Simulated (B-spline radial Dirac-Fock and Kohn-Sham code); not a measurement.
# Energy-loss ionisation edge M2 (3p1/2) of Pb

System: atomic lead in the configuration 1s2 2s2 2p6 3s2 3p6 3d10 4s2 4p6 4d10 4f14 5s2 5p6 5d10 6s2 6p2. Calculated with a B-spline atomic structure program, using the first Born approximation with generalised oscillator strengths from a Dirac-Hartree-Slater potential (longitudinal and transverse terms; continuum final states only, so no white lines or fine structure). The edge is taken at 3554.0 eV (tabulated value).

Edge shape dσ/dE in barn per eV:

```csv
E − edge (eV),"60 kV, 10 mrad","200 kV, 100 mrad","300 kV, 5 mrad"
1,0.00487,0.0890,0.00802
3,0.00613,0.106,0.0102
6,0.00741,0.126,0.0124
10,0.00834,0.146,0.0138
15,0.00897,0.175,0.0146
20,0.00929,0.198,0.0148
30,0.00943,0.215,0.0148
40,0.00947,0.221,0.0148
50,0.00947,0.223,0.0148
65,0.00938,0.221,0.0147
80,0.00921,0.218,0.0144
100,0.00898,0.215,0.0141
125,0.00874,0.211,0.0137
150,0.00850,0.207,0.0134
200,0.00802,0.200,0.0127
250,0.00758,0.193,0.0120
300,0.00717,0.186,0.0114
```

For the first setting the maximum lies 50 eV above the edge. The intensity 300 eV above the edge is 76 % of the maximum.
